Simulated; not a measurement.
Basis-set extrapolation for N-methylpyrrolidone (NMP), C5H9NO (PBE0-D4/def2-TZVP geometry, frozen core). Multiplicity 1, RHF reference.

```
                      def2-TZVPP   def2-QZVPP
                 HF  -324.036970  -324.051617
    MP2 correlation    -1.268698    -1.354181
CCSD(T) correlation    -1.367284      not run
```

Energies in hartree. Use E(X) = E(∞) + A·exp(−7.88·√X) for Hartree–Fock and E(X) = E(∞) + B·X^(−2.97) for correlation, with X = 3 and 4, and add CCSD(T) minus MP2 of the smaller set to the MP2 limit.

What is the CCSD(T) energy at the basis-set limit?

HF limit: -324.051617 + (-0.014647) × 0.13774 = -324.05363. MP2 limit: -1.354181 + (-0.085483) × 0.74074 = -1.41750. Higher-order term: -1.367284 − (-1.268698) = -0.09859. Total: -325.56972 hartree, 4.50 eV below CCSD(T)/def2-TZVPP.

Wall time of a run on this molecule: PBE0-D4/def2-TZVP vibrational analysis, 3.4 min. It ran on one NVIDIA H100 GPU, with 2 threads of AMD EPYC 7R13. Shared host and GPU; development build.
